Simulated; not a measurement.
Results of a calculation; reference values are marked as such.
Species: La4+. Configuration: [Kr] 4d8 5s2 5p5 4f2 (not the ground configuration). Code: a radial shooting solver on a logarithmic mesh with Libxc functionals. Model: Dirac Kohn-Sham, PBE, spin-unpolarised, spherical densities, finite nucleus; open shells are shared between the two j in proportion to 2j + 1; Fermi nuclear charge, rms radius 4.855 fm.

Normalised radial functions P(r) = r R(r) (large component), r in bohr:

r	5s1/2	5p1/2	4f7/2
0.001354	0.0448	0.0028	0.0000
0.001792	0.0563	0.0040	0.0000
0.00239	0.0704	0.0059	0.0000
0.003187	0.0869	0.0087	0.0000
0.004217	0.1048	0.0129	0.0000
0.005624	0.1239	0.0196	0.0000
0.007502	0.1413	0.0297	0.0000
0.009926	0.1524	0.0445	0.0000
0.01324	0.1515	0.0665	0.0000
0.01766	0.1299	0.0969	0.0001
0.02336	0.0807	0.1347	0.0003
0.03116	-0.0027	0.1781	0.0009
0.04156	-0.1106	0.2145	0.0024
0.05499	-0.2089	0.2223	0.0062
0.07334	-0.2474	0.1725	0.0156
0.09782	-0.1616	0.0427	0.0371
0.1294	0.0497	-0.1421	0.0806
0.1726	0.2924	-0.3029	0.1648
0.2302	0.3487	-0.2924	0.3048
0.3046	0.0854	-0.0428	0.4970
0.4063	-0.3572	0.3299	0.7240
0.5419	-0.5316	0.4905	0.9166
0.7228	-0.1398	0.1939	0.9912
0.9564	0.5330	-0.3869	0.9143
1.276	0.9597	-0.8507	0.7189
1.701	0.8511	-0.8772	0.4746
2.251	0.4601	-0.5647	0.2543
3.002	0.1443	-0.2232	0.0997
4.004	0.0239	-0.0498	0.0260
5.298	0.0019	-0.0057	0.0040
7.067	0.0000	-0.0002	0.0003

5s1/2: eigenvalue -75.886 eV, 4 radial nodes at r = 0.0309, 0.122, 0.323, 0.768 bohr, <r> = 1.50 bohr, 90 % of the charge inside 2.13 bohr. 5p1/2: eigenvalue -60.092 eV, 3 radial nodes at r = 0.105, 0.315, 0.799 bohr, <r> = 1.64 bohr, 90 % of the charge inside 2.36 bohr. 4f7/2: eigenvalue -44.359 eV, 0 radial nodes, <r> = 1.02 bohr, 90 % of the charge inside 1.69 bohr.

Time and hardware: the run behind this needed 0.14 s (wall time) on one thread (processor not recorded).
